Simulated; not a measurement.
Someone meant to run HF/def2-SVP on Tl (SMILES [Tl]), doublet (core potentials on Tl).

The input:
Input:
```yaml
crystal:
  periodic: [false, false, false]
  atoms:
    - {symbol: Tl, position_ang: [0.00000000, 0.00000000, 0.00000000]}
basis:
  gaussian:
    orbitals: def2-SVP
hamiltonian:
  xc: hf
magnetization: {spin_polarized: true, initial_magnetization: 3}
```

It wrote (shortened):

```
Functional definition: HF
153 factors; integrals over basis functions are off by at most 7.2e-5 eV
mean field evaluation 1: about -4662.4626 eV, gradient 4.4e0 eV
mean field evaluation 2: about -4662.4642 eV, gradient 4.4e0 eV
mean field evaluation 4: about -4662.7621 eV, gradient 6.3e-1 eV
mean field evaluation 8: about -4662.7699 eV, gradient 1.4e-1 eV
mean field evaluation 16: about -4662.7610 eV, gradient 6.6e-1 eV
mean field evaluation 32: about -4662.7703 eV, gradient 5.7e-4 eV
mean field -4662.77031826 eV, -171.3536486567 hartree, gradient 7.0e-6 eV, S^2 3.756950; 0 other end points of the search recorded, 0 dependent functions left out
reference -4662.77031826 eV, -171.3536486567 hartree; 12, 9 occupied and 14, 17 virtual orbitals, 153 factors
Total energy: -4662.77031826 eV, -171.3536486567 hartree
```

**Question.** Diagnose this run.

**Answer.** 3 unpaired electrons were typed, another state of the same parity. The run ends without an error, but with the wrong result: -171.35365 Eh against -171.51340 Eh for the correct input (100.2 kcal/mol). Signs: <S^2> 3.76 in place of 0.76. Mend: 1.
```diff
   xc: hf
-magnetization: {spin_polarized: true, initial_magnetization: 3}
+magnetization: {spin_polarized: true, initial_magnetization: 1}
```
